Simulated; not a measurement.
Exchange energies: the exact (Fock) value of the Kohn-Sham orbitals and density-functional approximations, as 100 (|E| - |E exact|)/|E exact|, negative where the magnitude is too small. Species: Cs+ [Xe]; Ag [Kr] 4d10 5s1; Al+ [Ne] 3s2; Lr2+ [Rn] 5f14 7s1; Se+ [Ar] 3d10 4s2 4p3. Method: non-relativistic Kohn-Sham, LDA (Slater exchange, Perdew-Wang correlation), spin-polarised, spherical densities, point nucleus; computed with a radial shooting solver on a logarithmic mesh with Libxc functionals. Every spin shell is full or empty, so the densities are truly spherical. Functionals are evaluated on that one density, not self-consistently.

[
 {"functional": "exact (hartree)", "Cs+": "-183.871", "Ag": "-143.783", "Al+": "-17.8134", "Lr2+": "-519.379", "Se+": "-85.1421"},
 {"functional": "LDA", "Cs+": "-4.68", "Ag": "-4.91", "Al+": "-8.38", "Lr2+": "-3.35", "Se+": "-5.57"},
 {"functional": "WC", "Cs+": "-0.83", "Ag": "-0.82", "Al+": "-1.58", "Lr2+": "-0.52", "Se+": "-0.90"},
 {"functional": "AM05", "Cs+": "-4.38", "Ag": "-4.56", "Al+": "-7.24", "Lr2+": "-3.19", "Se+": "-5.10"},
 {"functional": "SOGGA", "Cs+": "-2.21", "Ag": "-2.27", "Al+": "-3.60", "Lr2+": "-1.59", "Se+": "-2.50"},
 {"functional": "EV93", "Cs+": "-0.38", "Ag": "-0.21", "Al+": "+1.75", "Lr2+": "-0.54", "Se+": "+0.14"},
 {"functional": "APBE", "Cs+": "+0.28", "Ag": "+0.38", "Al+": "+0.81", "Lr2+": "+0.23", "Se+": "+0.53"},
 {"functional": "TPSS", "Cs+": "-0.33", "Ag": "-0.21", "Al+": "+0.40", "Lr2+": "-0.46", "Se+": "0.00"},
 {"functional": "SCAN", "Cs+": "+0.14", "Ag": "+0.22", "Al+": "+0.32", "Lr2+": "+0.01", "Se+": "+0.31"},
 {"functional": "TASK", "Cs+": "-2.19", "Ag": "-2.25", "Al+": "-2.99", "Lr2+": "-1.62", "Se+": "-2.42"}
]

Run times: 5 timed runs behind this needed 0.17 to 0.52 s of wall time each (median 0.3 s), on one thread (processor not recorded).
